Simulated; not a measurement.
System: CH₇ClNSi₂ (charge 0, doublet). It need not be the lowest isomer of its formula. SMILES: C[Si@H](Cl)N[SiH2]
Geometry from a B3LYP-D3(BJ)/def2-TZVP optimisation:
```
Si
N 1 1.7239
H 2 1.0133 1 114.15
Si 2 1.7401 3 113.79 1 166.79
H 1 1.4756 2 108.49 3 -43.23
H 4 1.4875 2 107.86 3 157.84
H 4 1.4903 6 110.38 2 117.51
C 1 1.8548 5 113.29 2 123.56
H 8 1.0909 1 111.20 5 175.37
H 8 1.0910 9 107.92 1 120.42
H 8 1.0915 9 108.42 10 117.52
Cl 1 2.0839 5 105.01 2 -118.74
```
Charge 0, spin multiplicity 2.

Computed values are from the program. Correlated levels leave the core frozen unless marked. UHF or UKS for open shells. No spin-orbit coupling. Non-relativistic. Basis-set limits of correlation are two-point, X^-3; Hartree-Fock from the larger set.

Problem. What is the T1 diagnostic at CCSD/cc-pV(Q+d)Z?

Solution. 0.013.

Problem. What is the atomisation energy De at CCSD(T)/CBS(cc-pV(T+d)Z,cc-pV(Q+d)Z)?

Solution. 974.0 kcal/mol.

Problem. What is the total energy at CCSD(T)/CBS(cc-pV(T+d)Z,cc-pV(Q+d)Z)?

Solution. -1134.9575 Eh.

Problem. What is the dipole moment at CCSD(T)/aug-cc-pV(D+d)Z?

Solution. 1.60 D.
